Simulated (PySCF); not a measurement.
**Finite-field polarisability of Al (aluminium, neutral)**

[Ne] 3s2 3p1, 2P determinant. All numbers are calculated (PySCF 2.14, the spin-free X2C one-electron Hamiltonian (Gaussian nucleus), in dyall-acv3z). Frozen: [Ne]. Energy changes in a uniform field (μhartree):

```csv
axis,F (au),HF,MP2,CCSD,CCSD(T)
x,0.002,-103.780,-102.364,-99.653,-99.707
x,0.004,-415.439,-409.785,-398.925,-399.139
y,0.0016,-102.588,-99.782,-96.299,-96.269
y,0.0032,-411.874,-400.568,-386.517,-386.394
```

By symmetry the remaining axis equals x.

Problem. Derive α along x at CCSD(T) from the two fields.

Solution. With ΔE = −αF²/2 − γF⁴/24, α = −(16 ΔE(F) − ΔE(2F))/(6F²) = 49.84 bohr³.

Problem. And the mean polarisability at each level?

Solution. The components xx, yy, zz at CCSD(T) are 49.84, 75.12, 49.84, the third axis being equal by symmetry to one of the two computed. Means: HF 61.27, MP2 60.07, CCSD 58.26, CCSD(T) 58.27 bohr³. Reference: 57.8 ± 1 bohr³ (recommended; Schwerdtfeger and Nagle, table of static dipole polarizabilities (2023 update)).
